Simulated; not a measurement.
An input meant for SiMe3(NHtBu) (C₇H₁₉NSi) (charge 0, singlet).

```yaml
crystal:
  periodic: [false, false, false]
  atoms:
    - {symbol: Si, position_ang: [0.517640, 0.811463, 1.032476]}
    - {symbol: C, position_ang: [0.257843, 0.853734, 2.849320]}
    - {symbol: H, position_ang: [-0.838665, 0.905218, 3.186128]}
    - {symbol: H, position_ang: [0.503404, 1.616485, 3.491671]}
    - {symbol: H, position_ang: [0.533332, -0.123108, 3.479533]}
    - {symbol: C, position_ang: [2.373404, 0.674515, 0.826189]}
    - {symbol: H, position_ang: [2.829371, -0.361677, 1.180718]}
    - {symbol: H, position_ang: [2.865624, 1.343215, 1.341749]}
    - {symbol: H, position_ang: [2.649032, 0.747649, -0.385898]}
    - {symbol: C, position_ang: [-0.119244, 2.384256, 0.303797]}
    - {symbol: H, position_ang: [0.023452, 2.528999, -0.660752]}
    - {symbol: H, position_ang: [0.350847, 3.248950, 0.822283]}
    - {symbol: H, position_ang: [-1.063741, 2.558852, 0.570870]}
    - {symbol: N, position_ang: [-0.246852, -0.665262, 0.597457]}
    - {symbol: C, position_ang: [-0.593946, -1.075623, -0.883964]}
    - {symbol: C, position_ang: [0.474711, -0.909848, -2.089617]}
    - {symbol: C, position_ang: [-0.985316, -2.611998, -0.731243]}
    - {symbol: C, position_ang: [-1.963737, -0.294108, -1.467617]}
    - {symbol: H, position_ang: [-1.094881, -0.986677, 1.170376]}
    - {symbol: H, position_ang: [0.620105, -1.112166, -2.842384]}
    - {symbol: H, position_ang: [0.793198, 0.361033, -2.033975]}
    - {symbol: H, position_ang: [1.534452, -1.045435, -1.413854]}
    - {symbol: H, position_ang: [0.073107, -3.189241, -0.625703]}
    - {symbol: H, position_ang: [-0.981142, -3.081079, -2.158610]}
    - {symbol: H, position_ang: [-1.773626, -2.701324, -0.370504]}
    - {symbol: H, position_ang: [-1.772995, 0.814392, -1.427162]}
    - {symbol: H, position_ang: [-2.921571, -0.630786, -0.860113]}
    - {symbol: H, position_ang: [-2.173554, -0.457425, -2.634482]}
basis:
  gaussian: {orbitals: def2-TZVP, final_grid: {core_spheres: 20, valence_spheres: 16, degree: 47}}
hamiltonian: {xc: {name: revPBE0}}
scf: {omitted_lower_state_checks: [starts]}
relax: {f_tol: 0.0001, max_steps: 3}
output: {forces: true}
```

```sh
$ dft run in.yaml --threads 2 --pin off --events-out ev --progress --plain --max-ram 22528MiB --backend cuda --devices 0, --max-vram 18GiB
```

Shortened log:

```
Functional definition: revPBE0
2519 factors; their error is unknown
mean field evaluation 1: about -16899.8518 eV, gradient 1.1e2 eV
mean field evaluation 2: about -16887.0225 eV, gradient 1.2e2 eV
mean field evaluation 4: about -16926.1900 eV, gradient 8.4e0 eV
mean field evaluation 8: about -16926.3485 eV, gradient 4.5e-1 eV
mean field evaluation 16: about -16926.3503 eV, gradient 1.0e-2 eV
mean field -16926.35027839 eV, -622.0318996387 hartree, gradient 2.1e-5 eV, S^2 0.000000; 0 other end points of the search recorded, 0 dependent functions left out
reference -16926.35033568 eV, -622.0319017438 hartree; 41, 41 occupied and 358, 358 virtual orbitals, 2519 factors
relax step   1: F+E_penalty+E_count = -16926.35027839 eV  Δ(F+E_penalty+E_count) = +0.000e0 eV  max|allowed force component| = 3.091e1 eV/Å  Δτ_max = 0.0000 Å  (31 SCF iters, accepted)
2519 factors; their error is unknown
mean field -16935.55402137 eV, -622.3701309547 hartree, gradient 1.4e-5 eV, S^2 0.000000; 0 other end points of the search recorded, 0 dependent functions left out
reference -16935.55407904 eV, -622.3701330738 hartree; 41, 41 occupied and 358, 358 virtual orbitals, 2519 factors
relax step   2: F+E_penalty+E_count = -16935.55402137 eV  Δ(F+E_penalty+E_count) = -9.204e0 eV  max|allowed force component| = 4.476e0 eV/Å  Δτ_max = 0.1938 Å  (36 SCF iters, accepted)
2519 factors; their error is unknown
mean field evaluation 32: about -16937.1354 eV, gradient 2.6e-3 eV
mean field -16937.13558803 eV, -622.4282524573 hartree, gradient 1.5e-5 eV, S^2 0.000000; 0 other end points of the search recorded, 0 dependent functions left out
reference -16937.13564535 eV, -622.4282545637 hartree; 41, 41 occupied and 358, 358 virtual orbitals, 2519 factors
relax step   3: F+E_penalty+E_count = -16937.13558803 eV  Δ(F+E_penalty+E_count) = -1.582e0 eV  max|allowed force component| = 1.295e0 eV/Å  Δτ_max = 0.1977 Å  (35 SCF iters, accepted)
Error: geometry relaxation did not converge after 3 steps: max|allowed force component| = 1.30e0 eV/Å (threshold 1.0e-4). Raise `relax.max_steps` over both its present limit and 3, loosen `relax.f_tol`, or start from a geometry closer to equilibrium. Where this run's directory can be resumed (`checkpoint.write`), a resume goes on for up to `relax.max_steps` more
```

(1) What is wrong with this run?

## Answers

(1) The relaxation is allowed too few steps for its threshold. The SCF steps converged, but the relaxation ran out of steps.

The calculation behind this (28 atoms in its input) lasted 15 s of wall time on one NVIDIA H100 GPU, with 2 threads of AMD EPYC 7R13. The host and GPU were shared, so the time is rough. The program was a development build.
